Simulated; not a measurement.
Reactions of CH₇AlClNSi, SMILES `C[SiH](N)[AlH][Cl]`.

Gas-phase electronic energies from the program, PBE0-D4/def2-TZVP geometries. CCSD(T)/CBS is the MP2 limit (def2-TZVPP, def2-QZVPP) plus CCSD(T) − MP2 in def2-TZVPP, frozen cores. This one scheme is used for every species. Functionals use def2-TZVPP. def2 core potentials past Kr. For Te outer-core shells are correlated without core-valence functions, which leaves a few kJ/mol of doubt a bond. One conformer a species, not always the lowest. Close contacts that the SMILES don't draw, and that count in the energies: O···B 1.68 Å in `BCO`.

```json
{"reaction": "`C[SiH](N)[AlH][Cl]` + `[SiH3]N[SiH3]` → `[SiH3][N]([SiH3])[AlH][Cl]` + `C[SiH2]N`", "HF/CBS(def2) (eV)": "-1.21", "ωB97X-V (eV)": "-1.15"}
{"reaction": "`C[SiH](N)[AlH][Cl]` + H₂Te → `C[SiH](N)[TeH]` + `[AlH2][Cl]`", "HF/CBS(def2) (eV)": "-0.80", "ωB97X-V (eV)": "-0.72"}
{"reaction": "`C[SiH](N)[AlH][Cl]` + CH₃NH₂ → `CN[SiH](C)N` + `[AlH2][Cl]`", "HF/CBS(def2) (eV)": "-0.88", "ωB97X-V (eV)": "-0.75"}
{"reaction": "`C[SiH](N)[AlH][Cl]` → `[NH2][AlH][CH]([SiH3])Cl`", "HF/CBS(def2) (eV)": "1.97", "ωB97X-V (eV)": "1.83"}
{"reaction": "`C[SiH](N)[AlH][Cl]` → `[NH2][AlH][Cl]` + `C[SiH]`", "HF/CBS(def2) (eV)": "1.60", "ωB97X-V (eV)": "1.94"}
{"reaction": "`C[SiH](N)[AlH][Cl]` + CH₄ → `C[SiH](C)[AlH][Cl]` + NH₃", "HF/CBS(def2) (eV)": "0.62", "ωB97X-V (eV)": "0.52"}
{"reaction": "`C[SiH](N)[AlH][Cl]` + `BCO` → `BC[O][AlH][Cl]` + `C[SiH2]N`", "HF/CBS(def2) (eV)": "-2.00", "ωB97X-V (eV)": "-1.50"}
{"reaction": "`C[SiH](N)[AlH][Cl]` + H₂ → `C[SiH2]N` + `[AlH2][Cl]`", "HF/CBS(def2) (eV)": "-0.60", "ωB97X-V (eV)": "-0.27"}
{"reaction": "`C[SiH](N)[AlH][Cl]` + NH₃ → `C[SiH](N)N` + `[AlH2][Cl]`", "HF/CBS(def2) (eV)": "-0.93", "ωB97X-V (eV)": "-0.72"}
{"reaction": "`C[SiH](N)[AlH][Cl]` + H₂S → `C[SiH](N)S` + `[AlH2][Cl]`", "HF/CBS(def2) (eV)": "-0.87", "ωB97X-V (eV)": "-0.77"}
```

Task: Give the CCSD(T)/CBS values in the same order. (Best estimate.)

Result: The calculation gave: -1.20, -0.80, -0.76, 1.82, 1.81, 0.50, -1.51, -0.24, -0.72, -0.79 eV.

Largest T1 diagnostic: 0.012, for `C[SiH]`.

Wall times of runs on species here (2 to 15 atoms): PBE0-D4/def2-TZVPP single point (21 runs), 0.05 to 9.5 s each on 2 to 4 threads, plus one NVIDIA H100 GPU for one of the runs; PBE0-D4/def2-TZVP vibrational analysis (14 runs), 0.15 s to 2.8 min each on 2 to 4 threads, plus one NVIDIA H100 GPU for one of the runs. They ran on various AMD EPYC and Arm Neoverse processors (where recorded). Some hosts and some GPUs were shared with other jobs. The program was a development build.
